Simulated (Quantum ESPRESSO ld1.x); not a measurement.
The run below uses ld1.x (Quantum ESPRESSO 7.5).

```
 &input
    zed=86.0,
    iswitch=1,
    rel=1,
    dft='PW91',
    config='[Rn]',
    verbosity='high',
    prefix='ld1',
    max_out_wfc=37,
    file_charge='ld1.rho',
 /
```

Command: `OMP_NUM_THREADS=1 ld1.x < ld1.in > ld1.out`

Output:

```
     Program LD1 v.7.5 starts

     --------------------------- All-electron run ----------------------------

     scalar relativistic calculation

     atomic number is 86.00
     dft =PW91   lsd =0 sic =0 latt =0  beta=0.20 tr2=1.0E-14
     Exchange-correlation= PW91
                           (   1   4   2   2   0   0   0)
     mesh =2133 r(mesh) =  99.64887 a.u. xmin = -8.00 dx = 0.00800
     1 Ry =  13.60569312 eV, c = 137.03599908

     n l     nl                  e(Ry)          e(Ha)          e(eV)
     1 0     1S 1( 2.00)   -7251.393380716   -3625.696690358 -98660.2330521
     2 0     2S 1( 2.00)   -1320.441482005    -660.220741003 -17965.5215910
     2 1     2P 1( 6.00)   -1119.182926898    -559.591463449 -15227.2594519
     3 0     3S 1( 2.00)    -323.836451310    -161.918225655  -4406.0193786
     3 1     3P 1( 6.00)    -266.956745263    -133.478372631  -3632.1315532
     4 0     4S 1( 2.00)     -77.199888689     -38.599944344  -1050.3579946
     4 1     4P 1( 6.00)     -58.585412084     -29.292706042   -797.0951383
     3 2     3D 1(10.00)    -212.589073912    -106.294536956  -2892.4217009
     5 0     5S 1( 2.00)     -14.827441048      -7.413720524   -201.7376127
     5 1     5P 1( 6.00)      -9.395720025      -4.697860013   -127.8352833
     4 2     4D 1(10.00)     -38.176320803     -19.088160401   -519.4153054
     6 0     6S 1( 2.00)      -1.613651170      -0.806825585    -21.9548426
     5 2     5D 1(10.00)      -3.403713133      -1.701856566    -46.3098764
     4 3     4F 1(14.00)     -15.932266988      -7.966133494   -216.7695354
     6 1     6P 1( 6.00)      -0.570779360      -0.285389680     -7.7658488

     final scf error:  3.6E-15 reached in  34 iterations

     Etot =  -47117.285299 Ry,  -23558.642650 Ha, -641063.324570 eV

     Ekin =   54077.390339 Ry,   27038.695169 Ha,  735760.377840 eV
     Encl = -118256.889642 Ry,  -59128.444821 Ha,-1608966.950155 eV
     Eh   =   17905.414340 Ry,    8952.707170 Ha,  243615.572745 eV
     Exc  =    -843.200335 Ry,    -421.600168 Ha,  -11472.325000 eV

     normalization and overlap integrals

     s(1S/1S) =  1.000000  <r> =   0.0150  <r2> =    0.0003  r(max) =   0.0091
     s(1S/2S) = -0.045869
     s(1S/3S) = -0.020108
     s(1S/4S) = -0.010090
     s(1S/5S) = -0.004828
     s(1S/6S) = -0.001914
     s(2S/2S) =  1.000000  <r> =   0.0632  <r2> =    0.0047  r(max) =   0.0536
     s(2S/3S) = -0.013095
     s(2S/4S) = -0.006253
     s(2S/5S) = -0.002959
     s(2S/6S) = -0.001170
     s(2P/2P) =  1.000000  <r> =   0.0580  <r2> =    0.0041  r(max) =   0.0449
     s(2P/3P) = -0.010047
     s(2P/4P) = -0.004562
     s(2P/5P) = -0.002035
     s(2P/6P) = -0.000659
     s(3S/3S) =  1.000000  <r> =   0.1631  <r2> =    0.0304  r(max) =   0.1504
     s(3S/4S) = -0.004610
     s(3S/5S) = -0.002100
     s(3S/6S) = -0.000825
     s(3P/3P) =  1.000000  <r> =   0.1660  <r2> =    0.0320  r(max) =   0.1516
     s(3P/4P) = -0.003827
     s(3P/5P) = -0.001645
     s(3P/6P) = -0.000529
     s(4S/4S) =  1.000000  <r> =   0.3565  <r2> =    0.1434  r(max) =   0.3374
     s(4S/5S) = -0.001509
     s(4S/6S) = -0.000580
     s(4P/4P) =  1.000000  <r> =   0.3817  <r2> =    0.1654  r(max) =   0.3569
     s(4P/5P) = -0.001206
     s(4P/6P) = -0.000381
     s(3D/3D) =  1.000000  <r> =   0.1506  <r2> =    0.0265  r(max) =   0.1241
     s(3D/4D) = -0.002809
     s(3D/5D) = -0.001017
     s(5S/5S) =  1.000000  <r> =   0.7685  <r2> =    0.6606  r(max) =   0.7216
     s(5S/6S) = -0.000363
     s(5P/5P) =  1.000000  <r> =   0.8705  <r2> =    0.8520  r(max) =   0.8006
     s(5P/6P) = -0.000231
     s(4D/4D) =  1.000000  <r> =   0.3988  <r2> =    0.1832  r(max) =   0.3626
     s(4D/5D) = -0.000826
     s(6S/6S) =  1.000000  <r> =   1.8622  <r2> =    3.9044  r(max) =   1.6449
     s(5D/5D) =  1.000000  <r> =   1.0767  <r2> =    1.3277  r(max) =   0.9321
     s(4F/4F) =  1.000000  <r> =   0.4071  <r2> =    0.1963  r(max) =   0.3216
     s(6P/6P) =  1.000000  <r> =   2.4786  <r2> =    7.0547  r(max) =   2.0578

     ------------------------ End of All-electron run ------------------------
```

Run on one thread of a shared host, so times are rough (Intel(R) Xeon(R) Processor @ 2.60GHz): 0.71 s of CPU time, 0.76 s wall, 34 iterations on 2133 mesh points.
